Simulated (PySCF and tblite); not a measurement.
The numbers below are computed, except where a source is named.
C6H5Cl3Si, numbered as in [Cl:1][Si:2]([Cl:3])([Cl:4])[c:5]1[cH:6][cH:7][cH:8][cH:9][cH:10]1.

Search: ETKDG and KDG, MMFF94s, GFN2-xTB, 60 starts; geometries at GFN2-xTB. Free energies are B3LYP-D3(BJ)/def2-SVP (IEF-PCM, chloroform) single points with GFN2-xTB rigid-rotor and vibrational terms (modes under about 100 cm⁻¹ blended into free rotors). Symmetry numbers and mirror images are counted. Conformers within 3 kcal/mol (GFN2-xTB free energy) were kept, 10 at most. GIAO shieldings: WP04/pcSseg-1 (IEF-PCM, chloroform). Shifts are against TMS (¹H), TMS (¹³C), TMS (²⁹Si) at the same level. Programs: PySCF with density fitting and tblite.

(1) List the conformer-averaged shifts at 298.15 K.

Unscaled ²⁹Si shifts at such levels can be off by tens of ppm; differences between conformers or isomers are more reliable. Shifts are unscaled: against experiment ¹³C can be off by 15 ppm or more and ¹H by 0.8 ppm.

Results:

(1) ¹H: 7.67 (H6/H10, 2H), 7.64 (H8, 1H), 7.57 (H7/H9, 2H) ppm. ¹³C: 142.2 (C5), 139.0 (C6/C10), 138.6 (C8), 134.0 (C7/C9) ppm. ²⁹Si: 11.4 (Si2) ppm.

The calculation behind this (15 atoms in its input) took 82 s (wall time) on one thread of Arm Neoverse V1. The host was shared, so the time is rough.
